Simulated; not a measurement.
Reactions of ClFH4SSi2 (`F[SiH2]S[SiH2]Cl`).

Isolated molecules relaxed with PBE0-D4/def2-TZVP; ΔE leaves out vibrations. CBS: MP2 limit from def2 TZ/QZ plus the TZ coupled-cluster correction, frozen cores. Functionals use def2-TZVPP. def2 core potentials past Kr. For Ge, Hf outer-core shells are correlated without core-valence functions, which leaves a few kJ/mol of doubt a bond. Scalar relativity is left out up to krypton. Each species was taken in one conformer, which may not be the lowest.

| reaction | r2SCAN-D4 (kcal/mol) | PBE-D4 (kcal/mol) | B2PLYP (kcal/mol) |
| --- | --- | --- | --- |
| `F[SiH2]S[SiH2]Cl` + `[CH3][Al]([OH])[SiH3]` → `C[SiH2]S[SiH2]Cl` + `[OH][Al]([F])[SiH3]` | -13.0 | -13.0 | -13.3 |
| `F[SiH2]S[SiH2]Cl` + `B[SiH2]N` → `B[SiH2]N[SiH2]F` + `S[SiH2]Cl` | -1.6 | -0.4 | -1.5 |
| `F[SiH2]S[SiH2]Cl` + `CCO` → `O[SiH2]S[SiH2]F` + `CCCl` | -6.6 | -5.4 | -7.4 |
| `F[SiH2]S[SiH2]Cl` + `CCS[SiH2]C` → `C[SiH2]S[SiH2]F` + `CCS[SiH2]Cl` | -2.2 | -2.4 | -2.1 |
| `F[SiH2]S[SiH2]Cl` + `C[NH][GeH3]` → `CN[SiH2]F` + `Cl[SiH2][S][GeH3]` | -12.8 | -12.2 | -13.5 |
| `F[SiH2]S[SiH2]Cl` + `N[SiH](N)N[SiH3]` → `N[SiH2]S[SiH2]F` + `N[SiH](Cl)N[SiH3]` | -2.3 | -2.2 | -2.1 |
| `F[SiH2]S[SiH2]Cl` + `C[SiH](Cl)[GeH3]` → `C[SiH2]S[SiH2]F` + `Cl[SiH](Cl)[GeH3]` | -0.1 | -0.3 | 0.0 |
| `F[SiH2]S[SiH2]Cl` + `C=C(S)S` → `C=C(S)S[SiH2]F` + `S[SiH2]Cl` | 1.8 | 1.5 | 1.5 |
| `F[SiH2]S[SiH2]Cl` + `[NH2][Hf]([NH2])([OH])[F]` → `O[SiH2]S[SiH2]Cl` + `[NH2][Hf]([NH2])([F])[F]` | -4.8 | -5.2 | -3.5 |
| `F[SiH2]S[SiH2]Cl` + `C[SiH2]N` → `C[SiH2]N[SiH2]F` + `S[SiH2]Cl` | -2.5 | -1.3 | -4.1 |

**Question.** Give the CCSD(T)/CBS values in the same order. (Estimate.)

**Answer.** The program gave: -13.8, -1.4, -7.2, -2.0, -13.0, -2.0, 0.2, 1.4, -2.8, -3.4 kcal/mol.

Largest T1 diagnostic: 0.015, for `[NH2][Hf]([NH2])([F])[F]`.

Wall times of runs on species here (6 to 15 atoms): PBE-D4/def2-TZVPP single point (28 runs), 1.6 to 6.5 s each on 2 to 4 threads, plus one NVIDIA H100 GPU for one of the runs; PBE0-D4/def2-TZVP vibrational analysis (18 runs), 44 s to 5.2 min each on 2 to 4 threads. They ran on various AMD EPYC, Arm Neoverse and Intel Xeon processors (where recorded). Some hosts and some GPUs were shared, and the program was a development build.
